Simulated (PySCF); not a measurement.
A rate constant, worked out

An elementary step of CH$_{4}$BFS, closed shell (CH₄BFS ([CH3][B]([F])[SH]) → CH₃BS ([CH3][B][S]) + HF; B–F, S–H broken or loosened, F–H formed or tightened). The start structure is the reactant molecule, and the electronic barrier above it is 2.255 eV by CCSD(T) at an estimated basis limit (MP2 extrapolated from triple and quadruple zeta, plus CCSD(T) − MP2 in triple zeta). Program: PySCF 2.14 with density fitting (its default auxiliary sets; JK sets also for MP2 and CCSD(T)). Basis: def2-TZVPP and def2-QZVPP. Cores are frozen in the correlated methods. Extrapolation: Hartree–Fock as exp(−7.88 √X), correlation as X^−2.97. Harmonic wavenumbers (analytic Hessian with the translational sum rule) at PBE0-D4/def2-TZVP (PySCF 2.14 with density fitting (its default auxiliary sets; JK sets also for MP2 and CCSD(T))), in cm⁻¹:

Start: 90, 259, 358, 389, 459, 602, 799, 866, 877, 1106, 1299, 1370, 1452, 1452, 2709, 3045, 3109, 3151.

Saddle: 641i, 125, 265, 344, 408, 670, 749, 769, 870, 926, 1275, 1385, 1444, 1445, 2063, 3052, 3119, 3153.

(1) Work out the transition-state-theory rate constant at 400 K from these numbers alone (harmonic vibrations; rotation, path degeneracy and anharmonicity left out), and the Wigner tunnelling factor. Use 1 cm⁻¹ = 1.2398 × 10⁻⁴ eV and k_B = 8.617 × 10⁻⁵ eV/K.

The T1 diagnostic stays at or below 0.016.

Results:

(1) Zero-point energies, half the sums: start 23392/2 cm⁻¹ = 1.4501 eV; saddle, real modes only, 22062/2 cm⁻¹ = 1.3677 eV.
Barrier with zero-point energy: 2.255 + 1.3677 − 1.4501 = 2.1726 eV.
k_BT = 0.03447 eV, so the barrier is 63.03 k_BT.
Vibrational partition functions from the zero-point level, ln q = −Σ ln(1 − exp(−hν/k_BT)): start 2.921, saddle 2.447.
k = (k_BT/h) exp(ln q‡ − ln q) exp(−E0/k_BT), with log₁₀(k_BT/h in s⁻¹) = 12.92: log₁₀ k = 12.92 + (-0.474 − 63.03)/2.3026 = -14.66, so k ≈ 2 × 10^(-15) s⁻¹.
Wigner factor: 1 + (hν‡/k_BT)²/24 = 1 + (2.31)²/24 = 1.22. A change of 1 kcal/mol (0.043 eV) in the barrier would change k by a factor of 3.5 at this temperature.

Labels in which every atom is bracketed show which atoms are joined, not bond orders.

For scale, one of the runs: CCSD(T)/def2-TZVPP, 191 basis functions, launched by `OMP_NUM_THREADS=4 python run.py`. Hardware: 4 CPU threads of a Oxide Virtual Turin-like, shared host. Wall time 3.5 min; peak host memory 2.2 GiB.
